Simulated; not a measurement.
No78+, configuration [Ar] 3d6. Calculated with a radial shooting solver on a logarithmic mesh with Libxc functionals: scalar-relativistic Kohn-Sham, r2SCAN, spin-polarised, spherical densities, finite nucleus; open shells are filled with parallel spins first (spin-orbit coupling, left out, can overturn this in heavy ions); meta-GGA in the generalised Kohn-Sham scheme; Fermi nuclear charge, rms radius 5.9 fm (estimated from 0.836 A^(1/3) + 0.57 fm).

Normalised radial functions P(r) = r R(r), r in bohr:

```
   r/bohr * 2p down, o 3p down, + 4s down (the largest magnitude, 4.42, reaches the edge; | marks zero, & curves that meet)
 0.001572                             o*  +
 0.001983                             |&  +
 0.002501                             |&  +
 0.003154                             |o*  +
 0.003977                             | o* +
 0.005016                             | o *+
 0.006326                             |  o+ *
 0.007978                             |  +o   *
  0.01006                             | +   o    *
  0.01269                             +      o      *
    0.016                           + |        o        *
  0.02018                        +    |          o         *
  0.02545                       +     |           o            *
  0.03209                      +      |          o               *
  0.04047                        +    |       o                  *
  0.05104                            +|  o                    *
  0.06437                        o    |   +              *
  0.08118                 o           |        +   *
   0.1024           o                 |      * +
   0.1291          o                  |  &
   0.1628              o        +     |*
   0.2053               +    o        *
    0.259              +          o   *
   0.3266                   +        o*
   0.4118                         +   &
   0.5194                            +&
    0.655                             &
```

2p down: eigenvalue -29466 eV, 0 radial nodes, <r> = 0.0466 bohr, 90 % of the charge inside 0.0764 bohr. 3p down: eigenvalue -11608.9 eV, 1 radial node at r = 0.0559 bohr, <r> = 0.127 bohr, 90 % of the charge inside 0.189 bohr. 4s down (empty): eigenvalue -6745.3 eV, 3 radial nodes at r = 0.0126, 0.0535, 0.141 bohr, <r> = 0.237 bohr, 90 % of the charge inside 0.335 bohr.

The calculation behind this took 0.12 s of wall time on one thread (processor not recorded).
